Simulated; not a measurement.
Values are calculated unless marked as measured or tabulated.
Species: K2+. Configuration: [He] 2s2 2p5 3s2 3p5 4f1 (not the ground configuration). Level of theory: non-relativistic Kohn-Sham, TASK exchange with Perdew-Wang LDA correlation, spin-polarised, spherical densities, point nucleus; open shells are filled with parallel spins first; meta-GGA in the generalised Kohn-Sham scheme (a radial shooting solver on a logarithmic mesh with Libxc functionals).

X-ray form factor f0, the Fourier transform of the density (f0(0) = 17):

sin(theta)/lambda (1/angstrom)  f0 (electrons)
0.05                                    16.162
0.1                                     15.039
0.15                                    14.071
0.2                                     12.912
0.25                                    11.675
0.3                                     10.499
0.4                                      8.583
0.5                                      7.319
0.6                                      6.521
0.8                                      5.486
1                                        4.574
1.25                                     3.505
1.5                                      2.667
2                                        1.736

Run time: the run behind this took 0.13 s of wall time on one thread of AMD EPYC 7R43. The host was shared with other jobs.
